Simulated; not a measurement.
Reactions of BF2H3Sn, SMILES `F[B](F)[SnH3]`.

Program: an electronic-structure code. Geometries: PBE0-D4/def2-TZVP. ΔE: electronic, gas phase. CCSD(T)/CBS is the MP2 limit (def2-TZVPP, def2-QZVPP) plus CCSD(T) − MP2 in def2-TZVPP, frozen cores. This one scheme is used for every species. No spin–orbit coupling; open shells (•) take unrestricted orbitals. Elements past krypton have def2 core potentials. For Br, Sn outer-core shells are correlated without core-valence functions, which leaves a few kJ/mol of doubt a bond. Scalar relativity is left out up to krypton. One conformer a species, not always the lowest.

(1) Order these by ΔE at CCSD(T)/CBS, lowest first. (Estimate.)
A. `F[B](F)[SnH3]` + `[CH3][Sn][NH2]` → `C[B](F)[SnH3]` + `[NH2][Sn][F]`
B. `F[B](F)[SnH3]` + `C=CCN[SiH3]` → `C=CCB(F)F` + `[SiH3][NH][SnH3]`
C. `F[B](F)[SnH3]` + H₂O → `OB(F)F` + `[SnH4]`
D. `F[B](F)[SnH3]` + `C[SiH2]O` → `C[SiH](O)[SnH3]` + `FBF`
E. `F[B](F)[SnH3]` + HBr → `FB(F)Br` + `[SnH4]`
F. `F[B](F)[SnH3]` → `F[B]F`• + `[SnH3]`•
G. `F[B](F)[SnH3]` + `C[SiH2][NH][AlH2]` → `F[B](F)[AlH2]` + `C[SiH2][NH][SnH3]`

Largest T1 diagnostic: 0.017, for `[NH2][Sn][F]`.

Answers

(1) C (-32.2 kcal/mol), B (-24.1 kcal/mol), E (-17.3 kcal/mol), D (-8.5 kcal/mol), A (+2.3 kcal/mol), G (+28.9 kcal/mol), F (+78.9 kcal/mol).

Wall times of runs on species here (2 to 14 atoms): PBE0-D4/def2-TZVPP single point (20 runs), 0.2 to 4.9 s each; CCSD(T)/def2-TZVPP single point (20 runs), 0.3 s to 5.8 min each. They ran on 2 to 4 threads of various AMD EPYC, Arm Neoverse and Intel Xeon processors (where recorded). Some hosts were shared with other jobs. The program was a development build.
